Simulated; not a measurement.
Reactions of CH2BClO (`O=CBCl`).

Gas-phase electronic energies from the program, PBE0-D4/def2-TZVP geometries. CCSD(T)/CBS is the MP2 limit (def2-TZVPP, def2-QZVPP) plus CCSD(T) − MP2 in def2-TZVPP, frozen cores. This one scheme is used for every species. Functionals use def2-TZVPP. For Ge, Se outer-core shells are correlated without core-valence functions, which leaves a few kJ/mol of doubt a bond. Scalar relativity is left out up to krypton. One conformer a species, not always the lowest.

```csv
reaction,CCSD(T)/CBS(def2) (kJ/mol)
`O=CBCl` + `O[SiH3]` → `O=CBO[SiH3]` + HCl,-56
`O=CBCl` + `CC(C)(C)O` → `CC(C)(C)OC=O` + `BCl`,-49
`O=CBCl` + NH₃ → `NBCl` + `C=O`,-145
`O=CBCl` + CH₃OH → `COBC=O` + HCl,-63
`O=CBCl` + `[SiH3][SeH]` → `[SiH3][Se]BCl` + `C=O`,?
`O=CBCl` + `O[SiH3]` → `[SiH3]OBCl` + `C=O`,?
`O=CBCl` + H₂ → `BC=O` + HCl,?
`O=CBCl` + H–F → `O=CBF` + HCl,-44
`O=CBCl` + `C[O][GeH3]` → `ClBC[O][GeH3]` + `C=O`,-11
`O=CBCl` + CH₃NH₂ → `CNBCl` + `C=O`,-159
```

Task: Fill in the missing values. (An estimate is asked.)

Result: the program gave: `O=CBCl` + `[SiH3][SeH]` → `[SiH3][Se]BCl` + `C=O`: -86.5 kJ/mol; `O=CBCl` + `O[SiH3]` → `[SiH3]OBCl` + `C=O`: -154.1 kJ/mol; `O=CBCl` + H₂ → `BC=O` + HCl: +74.7 kJ/mol.

Largest T1 diagnostic: 0.021, for `BC=O`.

Wall times of runs on species here: PBE0-D4/def2-TZVP vibrational analysis (19 runs), 0.15 s to 3.2 min each. They ran on 2 to 4 threads of various AMD EPYC, Arm Neoverse and Intel Xeon processors (where recorded). Some shared hosts; development build.
